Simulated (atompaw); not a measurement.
## Pseudopotential generation for Fe: PAW (atompaw), PBE, scalar-relativistic.

The input file (atompaw 4.2.0.5):

```
Fe 26
GGA-PBE scalarrelativistic loggrid 1500 logderivrange -3 5 201
4 4 3 0 0 0
4 1 0
3 2 6
0 0 0
c
c
c
v
c
c
v
v
2
3.00 2.70 2.30 2.65
y
0.65
n
y
0.35
n
y
4.15
n
custom rrkj gramschmidtortho sinc
3 0.5 ultrasoft
2.30
3.00
3.00
3.00
1.85
1.85
PWSCFOUT
UPFDX 0.0125d0 UPFXMIN -7.d0 UPFZMESH 26.d0
END
```

Command:

```bash
atompaw < Fe.input > Fe.log
```

Output (summary file):

```
Completed calculations for Fe (AE)

 Exchange-correlation type: GGA, Perdew-Burke-Ernzerhof

 Radial integration grid is logarithmic
 r0 =   3.1899155E-04 h =   8.2937802E-03   n =      1500 rmax =   8.0000000E+01

 Scalar relativistic calculation

 AEatom converged in  44 iterations
   nz     =  26.00
   delta  =       8.348719694092E-17

 All Electron Orbital energies:
  n  l      occupancy      energy
  1  0      2.0000000E+00 -5.1441148E+02
  2  0      2.0000000E+00 -6.0248777E+01
  3  0      2.0000000E+00 -6.9101824E+00
  4  0      2.0000000E+00 -3.8896491E-01
  2  1      6.0000000E+00 -5.1335400E+01
  3  1      6.0000000E+00 -4.4130689E+00
  4  1      0.0000000E+00 -9.7406448E-02
  3  2      6.0000000E+00 -5.5160240E-01

 Total energy
   Total                    :    -2544.89956651173588

 ---
 Completed calculations for Fe (SC)

 Exchange-correlation type: GGA, Perdew-Burke-Ernzerhof

 Radial integration grid is logarithmic
 r0 =   3.1899155E-04 h =   8.2937802E-03   n =      1500 rmax =   8.0000000E+01

 Scalar relativistic calculation

 SCatom converged in   1 iterations
   nz     =  26.00
   delta  =       6.137071250064E-17

 Valence Electron Orbital energies:
  n  l      occupancy      energy
   4  0      2.0000000E+00 -3.8896491E-01
   4  1      0.0000000E+00 -9.7406448E-02
   3  2      6.0000000E+00 -5.5160240E-01

 Total energy
   Total                    :    -2544.89956651194689
   Valence                  :     -141.04460654478169

 PAW parameters:
       lmax =            2
         rc =    3.0218882185338609
        irc =         1105
   rc_shape =    2.7129882783961059
    rc_vloc =    2.3174068428655659
    rc_core =    2.6683523539720055
   Vloc: Non norm-conserving form with l= 3;e=   5.0000E-01
   Projector type: RRKJ pseudization + Gram-Schmidt ortho.
   Sinc^2 compensation charge shape zeroed at   2.7130E+00

 Number of basis functions     6
 No.   n  nodes  l      Energy         Cp coeff         Occ
  1    4    3    0   -0.3889649E+00  0.1000000E+01  0.2000000E+01
  2  999    4    0    0.6500000E+00 -0.2040861E-01  0.0000000E+00
  3    4    2    1   -0.9740645E-01  0.1000000E+01  0.0000000E+00
  4  999    3    1    0.3500000E+00  0.7071831E-02  0.0000000E+00
  5    3    0    2   -0.5516024E+00  0.1000000E+01  0.6000000E+01
  6  999    1    2    0.4150000E+01  0.1880457E+00  0.0000000E+00

 Eigenvalues of overlap operator (in the basis of projectors):
    1        9.97435892E-04
    2        1.57766726E-01
    3        8.04437873E-01
    4        1.55873061E+00
    5        6.48261383E+00
    6        5.86974398E+01

 Orbital leakage outside PAW augmentation regions
   orb  is_core?  %out_of_sphere
   1 0    T           0.00
   2 0    T           0.00
   3 0    T           0.00
   4 0    F          42.29
   2 1    T           0.00
   3 1    T           0.01
   4 1    F          74.91
   3 2    F           2.11

 Summary of PAW energies
   Total valence energy     :   -141.04460826803191
   Smooth energy            :     10.43406963829442
   One center               :   -151.47867790632631
   Smooth kinetic           :     14.04164235711172
   Vloc energy              :     -1.88980235487068
   Smooth exch-corr         :     -3.12447540768466
   One-center xc            :   -107.96226099995626
```

The run took about 6.8 s on one core of a shared server CPU.
